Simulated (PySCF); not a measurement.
C2H2, triplet, geometry from GFN2-xTB (a higher spin typed on purpose: for a closed-shell molecule this is an excited state); LC-WPBE/6-31G, TDA (PySCF).

This input is right and runs as meant.

The PySCF input:
```python
from pyscf import gto, scf, dft, tdscf

mol = gto.M(
    atom='''
C    -0.59279011   -0.27467558   -0.19382811
C     0.59279011    0.27467558    0.19382811
H    -1.43211461    0.33096576   -0.51136216
H     1.43211461   -0.33096576    0.51136216
''',
    basis='6-31g',
    spin=2,
    verbose=4,
)

mf = dft.UKS(mol)
mf.xc = 'lc_wpbe'
mf.kernel()
td = mf.TDA()
td.nstates = 5
td.kernel()
td.analyze()
```

It converges to -77.07761 Eh.

Edit:
```diff
 mf.kernel()
-td = mf.TDA()
+td = mf.TDDFT_TDA()
 td.nstates = 5
```

Question: What happens when this is run?

Answer: The class name is misspelt. The run stops with an error: `AttributeError: 'UKS' object has no attribute 'TDDFT_TDA'`.

Edit:
```diff
 td.nstates = 5
+td.analyze()
 td.kernel()
-td.analyze()
```

Question: Predict the outcome of the edited job.

Answer: td.analyze() was called ahead of td.kernel(). The run stops with an error: `TypeError: unsupported operand type(s) for *: 'NoneType' and 'float'`.

Edit:
```diff
 ''',
-    basis='6-31g',
+    basis='sto-3g',
     spin=2,
```

Question: Predict the outcome of the edited job.

Answer: A minimal basis was used for excited states. The run ends without an error and gives excitation energies of 2.09, 4.38, 5.10, 6.05, 7.74 eV, where the correct input gives 1.89, 3.91, 4.44, 5.56, 6.93 eV.

Edit:
```diff
 td.nstates = 5
+td.max_cycle = 1
 td.kernel()
```

Question: What does the program do after this edit?

Answer: td.max_cycle is too small. The run doesn't converge: `TD-SCF states [0, 1, 2, 3] not converged.`.
